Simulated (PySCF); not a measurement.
The PySCF input:
```python
from pyscf import gto, scf, dft

mol = gto.Mole()
mol.atom = '''
    Si   -1.40329534   -0.53462063    0.03897477
    As    0.72861432    0.32423351   -0.02335434
    H    -1.67313328   -1.31833068    1.25215617
    H    -2.36838393    0.56910308    0.00592110
    H    -1.70511391   -1.41474898   -1.09857261
    H     1.34849332   -1.05104054    0.06554169
'''
mol.basis = '3-21g'
mol.spin = 1
mol.verbose = 4
mol.build()

mf = dft.UKS(mol)
mf.xc = 'lda,vwn'
mf.kernel()
mf.analyze()
```

### Question
Give the total energy at the level PySCF with SVWN5/3-21G.

### Answer
-2510.9420 Eh

### Question
What dipole moment does SVWN5/3-21G give?

### Answer
0.66 D

### Question
What is the computed nuclear repulsion energy (SVWN5/3-21G)?

### Answer
153.4049 Eh

### Question
Estimate the <S^2> that SVWN5/3-21G returns for this input.

### Answer
0.751

### Question
What is the computed number of basis functions (SVWN5/3-21G)?

### Answer
43

### Question
Estimate the HOMO energy that SVWN5/3-21G returns for this input.

### Answer
-5.58 eV

These values belong to the state on which the SCF converged, which isn't shown to be the lowest.
